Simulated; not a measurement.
Pulling on the Cd1–F2 bond in CdF2 (SMILES [F][Cd][F]) (multiplicity 1 held, fragments rigid). Energies count from the point at 1.933 Å.
Geometry at that point (charge 0, multiplicity 1):
```xyz
3

Cd     0.000     0.000     0.000
F      0.000     0.000    -1.933
F      0.000     0.000     1.933
```

| level | energy at R = 6.187 Å (eV) | cost |
|---|---|---|
| R-HF/def2-SVP | 7.744 | - |
| U-HF/def2-SVP | 2.625 | - |
| R-MP2/def2-SVP | 5.099 | - |
| U-MP2/def2-SVP | 4.361 | - |
| R-SCS-MP2/def2-SVP | 4.608 | - |
| U-SCS-MP2/def2-SVP | 4.245 | - |
| U-CCSD/def2-SVP | 4.046 | - |
| R-CCSD(T)/def2-SVP | -3.190 | - |
| U-CCSD(T)/def2-SVP | 4.109 | - |
| CASSCF(6,4)/def2-SVP | 3.307 | - |
| SC-NEVPT2 on CASSCF(6,4)/def2-SVP | 4.226 | ×3 |
| FIC-NEVPT4(SD) on CASSCF(6,4)/def2-SVP | 4.072 | ×1 |
| FIC-MRCISD on CASSCF(6,4)/def2-SVP | 3.950 | - |
| FIC-MRCISD+Q on CASSCF(6,4)/def2-SVP | 4.082 | ×1 |

The rows run from -3.190 (R-CCSD(T)/def2-SVP) to 7.744 eV (R-HF/def2-SVP). The negative R-CCSD(T) value is a failure of restricted coupled cluster at a stretched bond, where its curve turns over, and is not the bond's true energy. In def2-SVP the value moves U-HF 2.625, U-MP2 4.361, U-CCSD 4.046, U-CCSD(T) 4.109, a shift of 1.484 from U-HF to U-CCSD(T).

Restricted levels (R-, RO-) in cc, def2 and unpolarised 6-31G sets keep to the state of the molecule at rest. U- levels take the lowest unrestricted solution at each point, which mixes spins at long bonds. Active spaces are followed from a long bond inwards. Levels need not reach the same state.

Correlated levels freeze the cores.

Doubts at one or more of the structures used: a restricted determinant that unrestricted orbitals would lower (R-HF/def2-SVP, R-MP2/def2-SVP, R-SCS-MP2/def2-SVP, R-CCSD(T)/def2-SVP); a spin-contaminated determinant (U-HF/def2-SVP, U-MP2/def2-SVP, U-SCS-MP2/def2-SVP, U-CCSD/def2-SVP, U-CCSD(T)/def2-SVP); other coupled-cluster roots lie near (R-CCSD(T)/def2-SVP); T1 above 0.05 (R-CCSD(T)/def2-SVP); active orbitals that take no part (CASSCF(6,4)/def2-SVP, SC-NEVPT2 on CASSCF(6,4)/def2-SVP, FIC-NEVPT4(SD) on CASSCF(6,4)/def2-SVP, FIC-MRCISD on CASSCF(6,4)/def2-SVP, FIC-MRCISD+Q on CASSCF(6,4)/def2-SVP).

Codes used: unnamed code (Gaussian orbitals).  In def2 rows elements past Kr take small-core potentials, without spin–orbit coupling.

Costs are rough ratios of core time to FIC-NEVPT4(SD) on CASSCF(6,4)/def2-SVP (about 5 s over the structures, on one shared machine); a dash marks a level with no comparable run of its own.

The program is a first-principles code.
